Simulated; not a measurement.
Stretching the C2–H3 bond in CH4OSn (SMILES [CH3][Sn][OH]) (multiplicity 1 held, fragments rigid). Energies count from the point at 1.093 Å.
Geometry at that point (charge 0, multiplicity 1):
```xyz
7

Sn     0.02238    -0.06361     0.38858
C      0.41948     1.60722    -0.98166
H     -0.20202     2.46932    -0.72594
H      0.20080     1.28779    -2.00053
H      1.46423     1.92100    -0.91166
O     -0.53753    -1.25055    -1.13047
H     -0.79865    -2.13663    -0.85715
```

Restricted levels (R-, RO-) in cc, def2 and unpolarised 6-31G sets keep to the state of the molecule at rest. Active spaces are followed from a long bond inwards. Levels need not reach the same state.

Correlated levels freeze the cores. Filled d and f shells under p-block atoms count as core.

Run with an electronic-structure code (Gaussian orbitals).  In def2 rows elements past Kr take small-core potentials, without spin–orbit coupling.

R-PBE/def2-TZVPP gives 556.5 kJ/mol for the energy at R = 3.498 Å.

Task: Predict the shift from PBE, with its sign, for: R-r2SCAN/def2-TZVPP, R-wB97X-V/def2-TZVPP, R-MP2/def2-TZVPP, R-CCSD(T)/def2-TZVPP, SC-NEVPT2 on CASSCF(2,2)/def2-TZVPP, FIC-MRCISD+Q on CASSCF(2,2)/def2-TZVPP.

Result: R-r2SCAN/def2-TZVPP 33.7; R-wB97X-V/def2-TZVPP 134.4; R-MP2/def2-TZVPP 75.6; R-CCSD(T)/def2-TZVPP -151.3; SC-NEVPT2 on CASSCF(2,2)/def2-TZVPP -96.4; FIC-MRCISD+Q on CASSCF(2,2)/def2-TZVPP -91.8 kJ/mol. 3 of 6 lie above PBE; the widest gap is to R-CCSD(T)/def2-TZVPP. With the bond this far stretched, coupled cluster on a closed-shell reference breaks down: R-CCSD(T) falls well below both multireference levels, which is a failure of the method and not the bond's true energy.

Doubts at one or more of the structures used: a restricted determinant that unrestricted orbitals would lower (R-PBE/def2-TZVPP, R-r2SCAN/def2-TZVPP, R-wB97X-V/def2-TZVPP, R-MP2/def2-TZVPP, R-CCSD(T)/def2-TZVPP); other coupled-cluster roots lie near (R-CCSD(T)/def2-TZVPP); T1 above 0.05 (R-CCSD(T)/def2-TZVPP).

The program is a first-principles code.
